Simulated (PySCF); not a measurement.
One of the candidates below gave these computed data.

- Dipole: 3.83 D [CAM-B3LYP/def2-SVPD]
- UV, first state: lowest singlet excitation: 3.61 eV (343 nm, f = 0.000) [TDDFT CAM-B3LYP/def2-SVPD]
- Triplet: lowest triplet excitation (Tamm–Dancoff): 3.09 eV [TDA CAM-B3LYP/def2-SVPD]
- Rotational structure: rotational constants A, B, C: 30.317, 0.532, 0.526 GHz [GFN2-xTB]
- Polarisability: 103.8 au [CAM-B3LYP/def2-SVPD]
- 13C NMR: chemical shifts (computed TMS as zero) by class: 181.0 (1 C), 100.6 (1 C), 98.1 (1 C), 89.1 (1 C), 75.0 (1 C) ppm [GIAO PBE0/pcSseg-1]

Gas-phase values; electronic properties from PySCF, density fitting. Levels stand in brackets. Geometry: GFN2-xTB; no solvent, vibrations or thermal averaging. Each NMR value is the plain mean over a class of atoms that symmetry, rotation or inversion makes alike.

**Question.** Which candidate is it?
A. `O=CC#CC#C[SiH3]`
B. `C#C[Si@@H]1C=CC1=O`
C. `CC#CCC(=O)O[SiH3]`
D. `O[SiH2]C1CCCC1`

**Answer.** A. It is `O=CC#CC#C[SiH3]`. Numbering: `[O:1]=[CH:2][C:3]#[C:4][C:5]#[C:6][SiH3:7]`. Its formula, C5H4OSi, gives 5 degrees of unsaturation: 0 rings and 5 π bonds in the structure found. 5 carbons fall into 5 classes; from least to most shielded: aldehyde carbon [C2] (181.0 ppm), alkyne carbon [C6] (100.6 ppm), alkyne carbon [C5] (98.1 ppm), alkyne carbon [C4] (89.1 ppm), alkyne carbon [C3] (75.0 ppm). S1 is mainly HOMO→LUMO (weight 0.92); the largest Löwdin shares of the orbital it empties are 0.26 on an alkyne carbon, 0.22 on an alkyne carbon, 0.21 on an alkyne carbon and 0.18 on an alkyne carbon, of the orbital it fills 0.19 on the aldehyde oxygen, 0.19 on the aldehyde carbon, 0.16 on an alkyne carbon and 0.14 on an alkyne carbon. By its constants the optimised geometry is a nearly prolate symmetric top.

The others, at the same levels:
- `C#C[Si@@H]1C=CC1=O` fails: its computed 13C shifts are 219.4 (1 C), 190.5 (1 C), 177.8 (1 C), 110.6 (1 C), 84.8 (1 C) ppm, lowest singlet excitation is 3.25 eV (382 nm, f = 0.002) (against 3.61 eV) and lowest triplet excitation (Tamm–Dancoff) is 2.76 eV (against 3.09 eV).
- `O[SiH2]C1CCCC1` fails: it has 3 carbon classes against 5; its computed 13C shifts are 31.3 (2 C), 28.9 (2 C), 27.2 (1 C) ppm, rotational constant A is 4.816 GHz (against 30.317 GHz) and smallest rotational constant is 1.079 GHz (against 0.526 GHz).
- `CC#CCC(=O)O[SiH3]` fails: its computed 13C shifts are 174.7 (1 C), 86.7 (1 C), 78.4 (1 C), 30.4 (1 C), 4.8 (1 C) ppm, lowest singlet excitation is 5.74 eV (216 nm, f = 0.013) (against 3.61 eV) and lowest triplet excitation (Tamm–Dancoff) is 5.17 eV (against 3.09 eV).

Each candidate is one conformer, not necessarily the lowest. The conformers computed, where there is a choice (atom-mapped SMILES and torsion angles):
- `[CH3:1][C:2]#[C:3][CH2:4][C:5](=[O:6])[O:7][SiH3:8]`: C3–C4–C5–O6 97°, C4–C5–O7–Si8 177°

The conformers of `O[SiH2]C1CCCC1` aren't listed.

Wall-clock times: PBE0/pcSseg-1 NMR shielding (4 runs, 11 to 19 atoms), 20 to 75 s each; TDDFT CAM-B3LYP/def2-SVPD (3 runs, 11 to 16 atoms), 31 s to 2.6 min each; TDDFT PBE0/def2-SVPD (19 atoms), 68 s. They ran on one thread of various Arm Neoverse and Intel Xeon processors. Each time covers all that its run computed. The hosts were shared with other jobs.
